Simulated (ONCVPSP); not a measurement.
# Pseudopotential generation for iridium: ONCV, PBE, scalar-relativistic.

Input for ONCVPSP 4.0.1:

```
# ATOM AND REFERENCE CONFIGURATION
# atsym  z   nc   nv     iexc    psfile
  Ir 77.00   10    4        4      upf
#
#   n    l    f
    1    0    2.00
    2    0    2.00
    2    1    6.00
    3    0    2.00
    3    1    6.00
    3    2   10.00
    4    0    2.00
    4    1    6.00
    4    2   10.00
    4    3   14.00
    5    0    2.00
    5    1    6.00
    5    2    7.00
    6    0    2.00
#
# PSEUDOPOTENTIAL AND OPTIMIZATION
# lmax
    2
#
#   l,   rc,      ep,       ncon, nbas, qcut
    0    1.30    0.00    4    8   11.80
    1    0.55    0.00    4    8   14.70
    2    1.60    0.00    3    7    6.20
#
# LOCAL POTENTIAL
# lloc, lpopt,  rc(5),   dvloc0
    4    3    0.35    1.00
#
# VANDERBILT-KLEINMAN-BYLANDER PROJECTORs
# l, nproj, debl
    0    2    3.40
    1    2    0.40
    2    2    3.90
#
# MODEL CORE CHARGE
# icmod, fcfact, rcfact
    3    4.00    1.45
#
# LOG DERIVATIVE ANALYSIS
# epsh1, epsh2, depsh
   -5.00    5.00    0.04
#
# OUTPUT GRID
# rlmax, drl
    6.00    0.01
#
# TEST CONFIGURATIONS
# ncnf
    4
# nvcnf
#   n    l    f
    4
    5    0    2.00
    5    1    6.00
    5    2    7.00
    6    0    1.00
#
    4
    5    0    2.00
    5    1    6.00
    5    2    7.00
    6    0    0.00
#
    4
    5    0    2.00
    5    1    6.00
    5    2    6.00
    6    0    0.00
#
    4
    5    0    2.00
    5    1    6.00
    5    2    8.00
    6    0    1.00
#
```

Command:

```bash
oncvpsp.x < Ir.dat > Ir.out
```

The program printed (shortened: citation, most of the input echo, consistency checks and plot data are left out):

```
ONCVPSP  (Optimized Norm-Conservinng Vanderbilt PSeudopotential)
scalar-relativistic version 4.0.1

#   n    l    f        energy (Ha)
    1    0    2.00    -2.7980481E+03
    2    0    2.00    -4.8946590E+02
    2    1    6.00    -4.2516168E+02
    3    0    2.00    -1.1448287E+02
    3    1    6.00    -9.5683617E+01
    3    2   10.00    -7.5010334E+01
    4    0    2.00    -2.4423332E+01
    4    1    6.00    -1.8259112E+01
    4    2   10.00    -1.0693580E+01
    4    3   14.00    -2.2855007E+00
    5    0    2.00    -3.6009185E+00
    5    1    6.00    -2.0101431E+00
    5    2    7.00    -2.6266829E-01
    6    0    2.00    -2.3267220E-01

Reference configufation results
  iterations    27
  all-electron total energy (Ha)   -1.78275495D+04

Begin loop to  construct optimized pseudo wave functions
and semi-local pseudopoentials for all angular momenta

Calculating optimized projector #   1

 for l=   0

    Fraction of norm inside rc  0.850830
    Optimizing pswf for qcut=  11.80 a_B^-1,  ecut=  69.59 Ha
    Residual kinetic energy error=  5.35D-08 Ha
 ERROR pspot:  first pseudo wave function has node,          program will stop
 ERROR pspot: try changing psp parameters for this l
```

The run stopped because the optimised pseudo-wave of the first projector has a node, so the radial equation cannot be inverted for a potential.

The run took about 0.19 s on one core of a shared server CPU.
